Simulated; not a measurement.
The numbers below are computed, except where a source is named.
Question: Isoelectronic series with 17 electrons, each ion in its NIST ground configuration. Level of theory: Dirac Kohn-Sham, BLYP, spin-unpolarised, spherical densities, finite nucleus; open shells are shared between the two j in proportion to 2j + 1; Fermi nuclear charge, rms radius of each element as measured or else 0.836 A^(1/3) + 0.57 fm (a radial shooting solver on a logarithmic mesh with Libxc functionals). Total energies (hartree) and orbital eigenvalues (Ry):

ion,configuration,E (hartree),3p3/2,3p1/2
Te35+,[Ne] 3s2 3p5,-5827.38366,-172.9905,-177.9301
Xe37+,[Ne] 3s2 3p5,-6332.39066,-191.2971,-197.2003
Ba39+,[Ne] 3s2 3p5,-6860.7195,-210.5340,-217.5416
Nd43+,[Ne] 3s2 3p5,-7988.9964,-251.8150,-261.5160
Sm45+,[Ne] 3s2 3p5,-8589.8105,-273.8678,-285.1917
Gd47+,[Ne] 3s2 3p5,-9215.7634,-296.8685,-310.0244
Dy49+,[Ne] 3s2 3p5,-9867.3753,-320.8220,-336.0396
Er51+,[Ne] 3s2 3p5,-10545.2334,-345.7333,-363.2651
Yb53+,[Ne] 3s2 3p5,-11249.9307,-371.6079,-391.7307
Hf55+,[Ne] 3s2 3p5,-11982.1575,-398.4515,-421.4686
W57+,[Ne] 3s2 3p5,-12742.6348,-426.2698,-452.5135
Os59+,[Ne] 3s2 3p5,-13532.1015,-455.0689,-484.9032
Pt61+,[Ne] 3s2 3p5,-14351.4484,-484.8552,-518.6782
Hg63+,[Ne] 3s2 3p5,-15201.5232,-515.6352,-553.8829
Pb65+,[Ne] 3s2 3p5,-16083.3300,-547.4156,-590.5652
Po67+,[Ne] 3s2 3p5,-16997.8775,-580.2035,-628.7775

Estimate the row of Ce41+ ([Ne] 3s2 3p5).

Answer: E (hartree) -7412.7770; 3p3/2 -230.7052; 3p1/2 -238.9734.

Cost: 17 timed runs behind this took 0.07 to 0.08 s of wall time each (median 0.07 s), on one thread (processor not recorded).
